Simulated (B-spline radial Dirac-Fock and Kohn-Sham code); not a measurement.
## Form factor and incoherent scattering function of Ds⁸¹⁺

System: darmstadtium as Ds⁸¹⁺, [Ar] 3d10 4s1 (predicted ground configuration).

Model: Dirac-Fock densities. Program: a radial finite-basis atomic code. f₀ is the Fourier transform of the spherical electron density, S the Waller-Hartree incoherent function, and s = sin θ/λ. The electron scattering factor follows from the Mott-Bethe formula f_e = 0.023934 Å⁻¹·(Z − f₀)/s².

| s (Å⁻¹) | f₀ | S | f_e (Å) |
| --- | --- | --- | --- |
| 0 | 29.000 | 0.000 | – |
| 0.05 | 28.994 | 0.006 | 775.518 |
| 0.1 | 28.976 | 0.024 | 193.922 |
| 0.15 | 28.947 | 0.054 | 86.219 |
| 0.2 | 28.905 | 0.096 | 48.523 |
| 0.25 | 28.852 | 0.150 | 31.075 |
| 0.3 | 28.788 | 0.215 | 21.597 |
| 0.35 | 28.711 | 0.291 | 15.882 |
| 0.4 | 28.624 | 0.378 | 12.173 |
| 0.45 | 28.526 | 0.475 | 9.630 |
| 0.5 | 28.416 | 0.582 | 7.811 |
| 0.6 | 28.165 | 0.825 | 5.441 |
| 0.7 | 27.873 | 1.103 | 4.011 |
| 0.8 | 27.543 | 1.411 | 3.084 |
| 0.9 | 27.176 | 1.746 | 2.447 |
| 1 | 26.775 | 2.104 | 1.992 |
| 1.1 | 26.343 | 2.481 | 1.655 |
| 1.2 | 25.883 | 2.873 | 1.398 |
| 1.4 | 24.890 | 3.690 | 1.039 |
| 1.6 | 23.821 | 4.536 | 0.806 |
| 1.8 | 22.698 | 5.395 | 0.645 |
| 2 | 21.544 | 6.257 | 0.529 |
| 2.5 | 18.648 | 8.373 | 0.350 |
| 3 | 15.920 | 10.365 | 0.250 |
| 3.5 | 13.504 | 12.170 | 0.189 |
| 4 | 11.465 | 13.772 | 0.147 |
| 5 | 8.505 | 16.473 | 0.097 |
| 6 | 6.750 | 18.673 | 0.069 |

f₀ starts at the number of electrons, 29, and has fallen to half at s ≈ 3.29 Å⁻¹. The sum of ⟨r²⟩ over the electrons is 0.3222 bohr². For an ion f_e diverges as s goes to zero, because of the net charge.

Values without a named source are computed, but for edge energies of neutral atoms, which are taken from tables.
